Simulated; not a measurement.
`PN1C[SiH2]1` at its PBE0-D4/def2-TZVP geometry, where that method's forces vanish. Charge 0, multiplicity 1.

```
atom   x (Å)   y (Å)   z (Å)
  P1   1.044  -0.057  -1.690
  N2   0.256  -0.425  -0.245
  C3  -1.002   0.110   0.328
 Si4   0.383  -0.332   1.451
  H5   0.736   1.335  -1.827
  H6   0.023  -0.425  -2.615
  H7  -1.876  -0.524   0.191
  H8  -1.200   1.165   0.127
  H9   0.448  -1.598   2.214
 H10   1.186   0.750   2.065
```

Question: For each bond, give half the difference of the two atoms' forces along it (eV/Å; positive pushes the atoms apart) under PBE-D4, r2SCAN-D4, B3LYP-D4, ωB97M-V in def2-TZVPP. (An estimate is asked.)

Answer: the program gave:
```tsv
bond	length (Å)	PBE-D4	r2SCAN-D4	B3LYP-D4	ωB97M-V
P1–N2	1.687	0.13	0.02	0.07	0.04
P1–H5	1.433	0.21	0.01	-0.04	-0.13
P1–H6	1.426	0.22	0.02	-0.06	-0.14
N2–C3	1.482	0.17	0.25	0.26	0.21
N2–Si4	1.703	0.31	0.09	0.11	0.06
C3–Si4	1.838	0.29	0.15	0.25	0.15
C3–H7	1.089	0.06	-0.06	-0.13	-0.12
C3–H8	1.092	0.06	-0.07	-0.11	-0.10
Si4–H9	1.479	-0.04	-0.05	-0.13	-0.14
Si4–H10	1.481	-0.04	-0.05	-0.11	-0.13
```

B3LYP here is the variant with VWN-RPA as its local correlation; programs differ in this.

Wall times of runs on this molecule (10 atoms): PBE-D4/def2-TZVPP single point, 3.7 s; B3LYP-D4/def2-TZVPP single point, 7 s; wB97M-V/def2-TZVPP single point, 16 s; PBE0-D4/def2-TZVP vibrational analysis, 3.1 min. They ran on 2 threads of Arm Neoverse V1. The hosts were shared, and the program was a development build.
